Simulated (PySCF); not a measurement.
## Finite-field polarisability of Ga⁻ (gallium, charge -1)

[Ar] 3d10 4s2 4p2, high-spin 3P determinant. Computed with PySCF 2.14 in x2c-TZVPPall with one added diffuse shell each of s, p, d type (7s6p5d1f, 57 functions), with scalar relativity by spin-free X2C-1e. Frozen: [Ar] 3d10. Energy changes in a uniform field (μhartree):

```tsv
axis	F (au)	HF	MP2	CCSD	CCSD(T)
x	0.0012	-95.164	-88.859	-91.162	-91.234
x	0.0024	-380.598	-355.401	-364.575	-364.856
y	0.00079	-100.447	-88.422	-92.664	-92.131
y	0.00158	-402.617	-353.585	-370.802	-368.592
z	0.00079	-100.447	-88.422	-92.664	-92.131
z	0.00158	-402.617	-353.585	-370.802	-368.592
```

**Question.** Derive α along x at CCSD(T) from the two fields.

**Answer.** With ΔE = −αF²/2 − γF⁴/24, α = −(16 ΔE(F) − ΔE(2F))/(6F²) = 126.7 bohr³.

**Question.** And the mean polarisability at each level?

**Answer.** HF 258.5, MP2 230.1, CCSD 240.1, CCSD(T) 239.1 bohr³.

The polarisability of an anion needs two sets of diffuse s and p functions; this basis lacks them, so these values show the method and not the converged property.
